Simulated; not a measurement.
Ideal-gas functions of `Cl[SiH]1CO1` at 600 K and 1 bar, from a frequency run at PBE0-D4/def2-TZVP.

Molar mass 94.57 g/mol, point group C1 (symmetry number 1), electronic degeneracy 1, moments of inertia 36.586, 186.784, 189.059 u Å². Harmonic wavenumbers (cm⁻¹, unscaled): 209, 235, 515, 614, 732, 762, 780, 842, 1044, 1103, 1141, 1461, 2294, 3105, 3188.

Use S(trans) = R[1.5 ln M + 2.5 ln T − 1.1517]; rotational temperatures θ = 24.2544 K / I; S(rot) = R[ln(√π/σ · √(T³/θAθBθC)) + 1.5]; for each mode x = 1.438777 ν̃/T, S = R[x/(eˣ − 1) − ln(1 − e⁻ˣ)] and H = RT x/(eˣ − 1); 1 cm⁻¹ = 0.0119627 kJ/mol; R = 8.31446 J/(mol·K).

Problem. By hand: the entropy, in J/(mol·K).

Solution. Translation 180.1. Rotation: θ = 0.6629, 0.1299, 0.1283 K, giving 115.7. Vibration, mode by mode: 14.14, 13.19, 7.07, 5.81, 4.63, 4.37, 4.22, 3.75, 2.56, 2.29, 2.13, 1.16, 0.22, 0.04, 0.03, in all 65.6. Electronic 0.0. Sum 361.4 J/(mol·K).

Problem. By hand: H − E and G − E in kJ/mol, counted from the electronic energy.

Solution. Zero-point energy ½ × 18025 × 0.0119627 = 107.8; thermal vibration 22.9; translation, rotation and pV give 4 RT = 20.0. H − E = 150.7 kJ/mol, and G − E = 150.7 − 600 × 361.4/1000 = -66.1 kJ/mol.

Vibration gives 18 % of the entropy. The sum counts one conformer and one mirror image; others add a mixing term.

Wall times of runs on this molecule (7 atoms): PBE0-D4/def2-TZVP relaxation, 23 s; PBE0-D4/def2-TZVP vibrational analysis, 99 s. They ran on 2 threads of Arm Neoverse V1. The hosts were shared with other jobs. The program was a development build.
